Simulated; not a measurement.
`[CH3][Al]([GaH2])[BH]Cl` + HCl → `[CH3][Al]([Cl])[GaH2]` + `BCl` at 500 K and 1 bar (cleavage of the Al–B bond).

Computed with an electronic-structure code on PBE0-D4/def2-TZVP structures; ΔE is electronic, products minus reactants. CCSD(T)/CBS is the MP2 limit (def2-TZVPP, def2-QZVPP) plus CCSD(T) − MP2 in def2-TZVPP, frozen cores. This one scheme is used for every species. For Ga outer-core shells are correlated without core-valence functions, which leaves a few kJ/mol of doubt a bond. Scalar relativity is left out up to krypton. One conformer a species, not always the lowest.

```csv
species,CCSD(T)/CBS energy (Eh),H − E (kJ/mol),S (J/(mol·K))
`[CH3][Al]([GaH2])[BH]Cl`,-2692.18962,223.7,518.7
HCl,-460.38127,32.5,201.9
`[CH3][Al]([Cl])[GaH2]`,-2666.85860,182.1,455.7
`BCl`,-485.78909,75.1,258.0
```

H − E and S are ideal-gas, rigid-rotor, harmonic terms from PBE0-D4/def2-TZVP, for one conformer and one mirror image of each species. 1 Eh = 2625.50 kJ/mol, R = 8.31446 J/(mol·K).

By hand: ΔE, ΔH, ΔS and ΔG.

ΔE = (-2666.85860) + (-485.78909) − (-2692.18962) − (-460.38127) = -0.07680 Eh = -201.6 kJ/mol. Δ(H − E) = 182.1 + 75.1 − 223.7 − 32.5 = 1.0, so ΔH = -200.6 kJ/mol. ΔS = 455.7 + 258.0 − 518.7 − 201.9 = -6.9 J/(mol·K). ΔG = -200.6 − 500 × (-6.9)/1000 = -197.2 kJ/mol.

By hand: the equilibrium constant, and the temperature at which ΔG would vanish if ΔH and ΔS stayed fixed.

log₁₀ K = −ΔG/(RT ln 10) = 20.6. ΔG = 0 at ΔH/ΔS = 29072 K, far beyond where these terms or the molecules hold.

The number of gas molecules stays the same, so ΔS is small and ΔH decides. A doubt of 5 kJ/mol in ΔE shifts log₁₀ K by 0.5 here. Other conformers and mirror images would add mixing entropy, several J/(mol·K) or more a flexible species. Modes under 60 cm⁻¹, often nearly free rotors, make the harmonic entropy too high. These are equilibria of isolated gas molecules and say nothing of rates. Largest T1 diagnostic: 0.014 (customary marks: 0.02 for closed shells, 0.045 for open ones).

Wall-clock times of runs on species here (2 to 11 atoms): PBE0-D4/def2-TZVPP single point (4 runs), 0.2 to 5.5 s each on 2 to 4 threads; CCSD(T)/def2-QZVPP single point (3 runs), 0.95 to 30 s each on 2 threads, plus one NVIDIA H100 GPU for one of the runs; PBE0-D4/def2-TZVP relaxation (4 runs), 0.65 s to 4.6 min each on 2 to 4 threads, plus one NVIDIA H100 GPU for one of the runs; MP2/def2-QZVPP single point, 35 s on 4 threads. They ran on AMD EPYC 7R13 or Arm Neoverse V1 (where recorded). Some hosts and some GPUs were shared, and the program was a development build.
